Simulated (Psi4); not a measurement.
The aim was a calculation of C$_{8}$H$_{12}$ (SMILES C1=CCCC=CCC1), singlet, at a GFN2-xTB geometry with Psi4 with M06/STO-3G.

Here is a job for Psi4.
```
memory 2 GB

molecule {
0 1
C    -0.66358920   -1.71517626   -0.12221672
C     0.66074528   -1.71664829   -0.11683953
C     1.53241546   -0.56622492   -0.52336672
C     1.52936990    0.56282167    0.53579847
C     0.66358920    1.71517626    0.12221672
C    -0.66074528    1.71664829    0.11683953
C    -1.53241546    0.56622492    0.52336672
C    -1.52936990   -0.56282167   -0.53579847
H    -1.18903655   -2.59631458    0.22224305
H     1.18141807   -2.59894940    0.23186779
H     1.18892459   -0.15489403   -1.47605256
H     2.55218053   -0.92666027   -0.66496647
H     2.54875022    0.92099046    0.68567775
H     1.17724058    0.15226399    1.48565989
H     1.18903655    2.59631458   -0.22224305
H    -1.18141807    2.59894940   -0.23186779
H    -1.18892459    0.15489403    1.47605256
H    -2.55218053    0.92666027    0.66496647
H    -1.17724058   -0.15226399   -1.48565989
H    -2.54875022   -0.92099046   -0.68567775
}

set {
  basis sto-3g
  frozen_core df
}

energy('m06')
print_variables()
```

What the program printed (banner, timings and long lists left out):

```
Error: option FROZEN_CORE is not contained in the list of available options.

Error: option FROZEN_CORE is not contained in the list of available options.

Did you mean?

Did you mean?

Traceback (most recent call last):
  File "psi4", line 375, in <module>
  File "<string>", line 40, in <module>

RuntimeError:
Fatal Error: FROZEN_CORE is not a valid option.
The most recent 5 function calls were:

psi::PsiException::PsiException(std::__cxx11::basic_string<char, std::char_traits<char>, std::allocator<char> >, char const*, int)

Printing out the relevant lines from the Psithon --> Python processed input file:
    H    -1.17724058   -0.15226399   -1.48565989
    H    -2.54875022   -0.92099046   -0.68567775
    """)
    core.IO.set_default_namespace("")
    core.set_global_option("BASIS", "sto-3g")
--> core.set_global_option("FROZEN_CORE", "df")
    energy('m06')
    print_variables()

!----------------------------------------------------------------------------------!
!                                                                                  !
! Fatal Error: FROZEN_CORE is not a valid option.                                  !
! The most recent 5 function calls were:                                           !
! psi::PsiException::PsiException(std::__cxx11::basic_string<char,                 !
!     std::char_traits<char>, std::allocator<char> >, char const*, int)            !
!                                                                                  !
!----------------------------------------------------------------------------------!
```

Q: Why isn't this the intended calculation, and what should change?

A: An option was typed that Psi4 doesn't have. The program stops before any SCF cycle: `Fatal Error: FROZEN_CORE is not a valid option.`. Mend: drop it, or use the name from the manual with a value that fits.
```diff
   basis sto-3g
-  frozen_core df
 }
```
The mended run converges to -307.93296 Eh.
